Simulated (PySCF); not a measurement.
Identify the unknown among the candidates.

All candidates are C7H11BO.

| technique | computed result |
| --- | --- |
| NMR, other nuclei | isotropic shieldings of nuclei other than C and H, by class: 12 (1 B), 287 (1 O) ppm [GIAO PBE0/pcSseg-1] |
| 1H NMR | chemical shifts (computed TMS as zero) by class: 7.51 (1 H), 3.39 (3 H), 3.37 (1 H), 2.32 (1 H), 1.97 (1 H), 1.94 (1 H), 1.91 (1 H), 1.03 (1 H), 0.63 (1 H) ppm [GIAO PBE0/pcSseg-1] |
| 13C NMR | chemical shifts (computed TMS as zero) by class: 89.8 (1 C), 85.8 (1 C), 74.6 (1 C), 58.6 (1 C), 46.5 (1 C), 30.4 (1 C), 29.0 (1 C) ppm [GIAO PBE0/pcSseg-1] |
| Valence photoelectron | vertical ionisation energy: 9.31 eV [ΔSCF CAM-B3LYP/def2-SVPD] |
| Rotational structure | rotational constants A, B, C: 1.856, 1.563, 0.900 GHz [PBE0-D3(BJ)/def2-SVP] |
| UV, first state | lowest singlet excitation: 5.29 eV (234 nm, f = 0.001) [TDDFT CAM-B3LYP/def2-SVPD] |

Gas-phase values; electronic properties from PySCF, density fitting. Levels stand in brackets. Geometry: PBE0-D3(BJ)/def2-SVP, one conformer, isolated molecule. NMR classes are plain means over equivalent atoms (diastereotopic ones count apart unless rotation or inversion swaps them), as if these changed places fast.

**Question.** Which candidate is it?
A. `C#C[C@@H]1BCC[C@H]1OC`
B. `C#C[C@H]1CCCB1OC`
C. `C#C[C@@H]1BCC[C@@H]1OC`
D. `C#CB1CCC[C@H]1OC`

**Answer.** A. It is `C#C[C@@H]1BCC[C@H]1OC`. Numbering: `[CH:1]#[C:2][C@@H:3]1[BH:4][CH2:5][CH2:6][C@H:7]1[O:8][CH3:9]`. 7 carbons fall into 7 classes; from least to most shielded: ring sp3 carbon bound to oxygen [C7] (89.8 ppm), alkyne carbon [C2] (85.8 ppm), terminal alkyne carbon [C1] (74.6 ppm), methoxy carbon [C9] (58.6 ppm), ring sp3 carbon bound to boron [C3] (46.5 ppm), ring CH2 carbon [C6] (30.4 ppm), ring sp3 carbon bound to boron [C5] (29.0 ppm). Hydrogen classes from least to most shielded: 1 H on a three-coordinate boron, B4 (7.51 ppm), 3 H on a methoxy carbon, C9 (3.39 ppm, a mean of values up to 0.7 ppm apart in this geometry), 1 H on an sp3 carbon bound to oxygen, C7 (3.37 ppm), 1 H on a ring CH2 carbon, C6 (2.32 ppm), 1 H on an sp3 carbon bound to boron, C5 (1.97 ppm), 1 H on a terminal alkyne carbon, C1 (1.94 ppm), 1 H on an sp3 carbon bound to boron, C3 (1.91 ppm), 1 H on a ring CH2 carbon, C6 (1.03 ppm), 1 H on an sp3 carbon bound to boron, C5 (0.63 ppm). The other shieldings belong to: 12 ppm, three-coordinate boron [B4]; 287 ppm, ether oxygen [O8]. The first electron is taken from the HOMO, whose largest Löwdin shares are 0.33 on the terminal alkyne carbon, 0.28 on the alkyne carbon, 0.10 on an sp3 carbon bound to boron and 0.08 on the three-coordinate boron. The optimised geometry has point group C1 and is an asymmetric top.

The others, at the same levels:
- `C#C[C@H]1CCCB1OC` fails: its computed 13C shifts are 87.7 (1 C), 74.7 (1 C), 58.5 (1 C), 35.8 (1 C), 25.7 (1 C), 22.6 (1 C), 15.5 (1 C) ppm, 1H shifts are 3.86 (3 H), 1.86 (1 H), 1.86 (1 H), 1.85 (1 H), 1.75 (1 H), 1.69 (1 H), 1.30 (1 H), 1.13 (1 H), 0.35 (1 H) ppm and lowest singlet excitation is 5.95 eV (208 nm, f = 0.021) (against 5.29 eV).
- `C#C[C@@H]1BCC[C@@H]1OC` fails: its computed 13C shifts are 88.7 (1 C), 87.0 (1 C), 74.6 (1 C), 57.2 (1 C), 33.4 (1 C), 30.7 (1 C), 25.8 (1 C) ppm, 1H shifts are 6.38 (1 H), 3.38 (3 H), 3.38 (1 H), 3.12 (1 H), 2.16 (1 H), 1.90 (1 H), 1.89 (1 H), 1.87 (1 H), 0.54 (1 H) ppm and rotational constant A is 2.196 GHz (against 1.856 GHz).
- `C#CB1CCC[C@H]1OC` fails: its computed 13C shifts are 129.4 (1 C), 92.6 (1 C), 89.8 (1 C), 59.3 (1 C), 33.3 (1 C), 32.1 (1 C), 23.8 (1 C) ppm, 1H shifts are 4.54 (1 H), 3.33 (3 H), 2.88 (1 H), 2.38 (1 H), 1.92 (1 H), 1.67 (1 H), 1.26 (1 H), 1.21 (1 H), 0.77 (1 H) ppm and lowest singlet excitation is 4.28 eV (289 nm, f = 0.000) (against 5.29 eV).

Wall-clock times with 20 atoms in the input: PBE0/pcSseg-1 NMR shielding (4 runs), 36 to 85 s each; PBE0-D3(BJ)/def2-SVP geometry optimisation (2 runs), 4.7 to 4.8 min each; TDDFT CAM-B3LYP/def2-SVPD (3 runs), 8.6 to 16 min each. They ran on one thread of Arm Neoverse N1 or Arm Neoverse V1. This isn't a like-for-like benchmark. The hosts were shared with other jobs, which can slow a run.
